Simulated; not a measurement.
Cf91+, 7 electrons, occupied as [He] 2s2 2p3.

Calculated with a radial shooting solver on a logarithmic mesh with Libxc functionals: scalar-relativistic Kohn-Sham, exchange-only LDA, spin-polarised, spherical densities, point nucleus; open shells are filled with parallel spins first (spin-orbit coupling, left out, can overturn this in heavy ions).

Energy parts (eV):
part                   energy
total              -479052.12
kinetic             643602.60
electron-nucleus  -1136516.52
Hartree              17626.59
exchange             -3764.80

Orbitals (lengths in bohr, moments of r in powers of bohr):
orbital	occ.	eigenvalue (eV)	<r^4>	<1/r>
1s up	1	-147388.0	1.367e-07	139.1
1s down	1	-147303.4	1.364e-07	139.1
2s up	1	-36549.70	0.00001639	33.62
2s down	1	-36410.10	0.00001649	33.56
2p up	3	-31676.45	0.00001528	26.94
2p down	0	-31521.96	0.00001543	26.89

The highest occupied level is 2p up at -31676 eV. Summed over all electrons, <r^2> = 0.01494 bohr^2, which gives a Langevin (diamagnetic) susceptibility term of -0.0118 x 10^-6 cm^3/mol.

Cost: the run behind this needed 0.07 s of wall time on one thread (processor not recorded).
